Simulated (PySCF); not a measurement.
The vertical singlet excitations below were computed for one of the candidates. Theory: TDDFT PBE0/def2-SVPD, vertical, gas phase, core orbitals frozen in the response in PySCF. Geometries: GFN2-xTB, one conformer each.

```
state  ν̃ (cm⁻¹)       f  main configurations (H = HOMO, L = LUMO)
   S1      45340   0.447                                 H→L (96%)
   S2      51630  0.0013                               H→L+1 (96%)
   S3      53140  0.0014                               H-1→L (84%)
   S4      54210  0.0030                               H-2→L (97%)
   S5      56600  0.0099                  H→L+2 (82%), H→L+3 (12%)
   S6      57340   0.031                  H→L+3 (84%), H→L+2 (10%)
```

Triplets computed (Tamm–Dancoff): 3.23, 4.79 eV.

Orbital energies (eV): HOMO-3 -9.51, HOMO-2 -9.05, HOMO-1 -8.32, HOMO -6.68, LUMO -0.78, LUMO+1 0.78, LUMO+2 1.30.

Question: Which structure fits? All have the formula C7H12.
A. `C=C(C)C(=C)CC`
B. `CCC1=C(C)CC1`
C. `C=C1C[C@@]1(C)CC`

Answer: A. Its S1, at 5.62 eV, is the lowest among the candidates; the nearest of the others has S1 at 6.10 eV. S1 is HOMO→LUMO (96%). Löwdin shares by element: HOMO carbon 83% or more (atoms not listed hold the other 17%); LUMO carbon 76% or more (atoms not listed hold the other 24%). At the same level the other candidates give, for their lowest levels:
- `C=C1C[C@@]1(C)CC`: 6.33 eV (f 0.001); 6.93 eV (f 0.005); 7.06 eV (f 0.029); 7.34 eV (f 0.428); 7.36 eV (f 0.054); T1 4.46 eV; HOMO -7.40, LUMO 0.32 eV
- `CCC1=C(C)CC1`: 6.10 eV (f 0.017); 6.60 eV (f 0.100); 6.83 eV (f 0.055); 7.08 eV (f 0.233); 7.21 eV (f 0.063); T1 4.34 eV; HOMO -6.46, LUMO 0.68 eV

Conformer computed: `[CH2:1]=[C:2]([CH3:3])[C:4](=[CH2:5])[CH2:6][CH3:7]`: C1–C2–C4–C5 175°, C2–C4–C6–C7 -76°.

Timing: 3 timed runs behind this (TDDFT PBE0/def2-SVPD; inputs of 19 atoms) needed 32 to 46 s of wall time each, on one thread of Arm Neoverse V1 or Arm Neoverse V2. The hosts were shared, so the times are rough.
